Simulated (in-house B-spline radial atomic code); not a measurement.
**Removing one electron from Og⁴⁺**

Closed shell [Rn] 5f14 6d10 7s2 (7p1/2)2. Computed with a B-spline radial code for spherical atoms: Koopmans values of Dirac-Hartree-Fock plus a diagonal self-energy, in second order or with its direct term screened (direct RPA, with the hole-particle interaction, or full time-dependent Hartree-Fock), linearised in energy; no-pair Dirac-Coulomb Hamiltonian, finite nucleus. Shifts add to the Koopmans value (the ΔSCF shift is orbital relaxation alone); the final value takes TDHF screening with Breit and QED.

The shells are closed in jj coupling only; the real ground state mixes other jj configurations.

The configuration is carried over from the isoelectronic series.

Command:
```bash
python run_mb.py task.json out
```
Settings (nuclear radius in fm, box in bohr, cutoff in hartree; a minus after a letter marks j = l - 1/2):
```
basis_form          2
Z                   118
core_configuration  [Rn] 5f14 6d10 7s2 7p-2
rms_radius          6.13519
mass_number         295
speed_of_light      137.036
box_radius          12.128
lmax                7
intervals           61
virtual_cutoff      55696.0
```

Time taken, with all properties: 2.5 min on 1 thread of Intel(R) Xeon(R) Platinum 8259CL CPU @ 2.50GHz (shared host).

Energies in eV:

```csv
subshell,Koopmans,ΔSCF shift,second order,direct RPA,hole-particle,TDHF,Breit + QED,final
7p1/2,55.51,-0.430,?,?,?,?,?,?
```

Task: What does the self-energy do to 7p1/2?

Result: It shifts the removal energy by 0.169 eV in second order, 0.530 with direct RPA, 0.487 with the hole-particle term and 0.510 with TDHF screening (quasi-particle weight 0.975); Breit and QED add -0.193 eV. The final value is 55.82 eV.
